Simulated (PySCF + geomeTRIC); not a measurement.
A geometry relaxed with CAM-B3LYP-D3(BJ)/def2-TZVP run with PySCF + geomeTRIC, charge 0, multiplicity 2:

```xyz
7

N      1.6643     0.2234    -0.2376
In    -0.0130    -0.9445    -0.5055
N     -1.6775    -0.0879     0.3568
H      1.7791     0.5829     0.7029
H      2.5460    -0.1716    -0.5349
H     -1.7833     0.9027     0.1713
H     -2.5648    -0.5393     0.1814
```

Question: Write the SMILES and the bond lengths and angles.

Answer: `[NH2][In][NH2]`
Bond lengths (Å): N1–In2 2.061, N1–H4 1.013, N1–H5 1.011, In2–N3 2.061, N3–H6 1.013, N3–H7 1.011. Bond angles (°): In2–N1–H4 114.4, In2–N1–H5 116.7, H4–N1–H5 108.2, N1–In2–N3 111.5, In2–N3–H6 114.5, In2–N3–H7 116.8, H6–N3–H7 108.2.
